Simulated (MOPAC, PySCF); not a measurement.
C$_{2}$H$_{3}$NS, SMILES `N#CSC`, neutral singlet in the gas phase. 

Cartesian coordinates (Å):
```xyz
7

C     -0.9408     0.1801     0.2195
S      0.1047    -0.9295    -0.7878
C      1.6289    -0.3732    -0.3261
N      2.6871    -0.0139    -0.0294
H     -0.7713     1.2155    -0.0626
H     -0.7430     0.0262     1.2767
H     -1.9657    -0.1052    -0.0121
```
Charge 0, multiplicity 1.

All levels are single points at this geometry (B3LYP-D3(BJ)/def2-TZVP); Pople sets use spherical d functions. Orbital energies aren't observables, and empty levels follow the basis.

```csv
level,HOMO (eV),LUMO (eV),gap (eV),dipole (D),"vertical IE, Delta-SCF (eV)"
B3LYP-D3(BJ)/def2-TZVP in PySCF,-7.44,-1.11,6.33,4.27,9.94
B3LYP/3-21G in PySCF,-7.26,-0.31,6.95,3.67,–
B3LYP/6-311+G** in PySCF,-7.50,-1.18,6.32,4.30,–
B3LYP/LANL2DZ in PySCF,-7.45,-0.65,6.81,4.15,–
BP86/6-31G* in PySCF,-6.37,-1.59,4.78,3.98,–
M06-2X/6-31G* in PySCF,-8.68,0.50,9.18,3.98,–
PBE/6-31G* in PySCF,-6.26,-1.50,4.76,3.94,9.70
SVWN5/6-31G* in PySCF,-6.37,-1.69,4.68,4.04,9.89
HF/3-21G in PySCF,-10.41,3.85,14.27,3.88,–
HF/6-31G* in PySCF,-10.39,3.44,13.82,4.19,–
AM1 in MOPAC,-9.37,-0.14,9.23,2.96,–
PM6 in MOPAC,-9.54,-0.54,9.00,3.61,–
PM7 in MOPAC,-9.43,-0.96,8.47,3.62,–
```
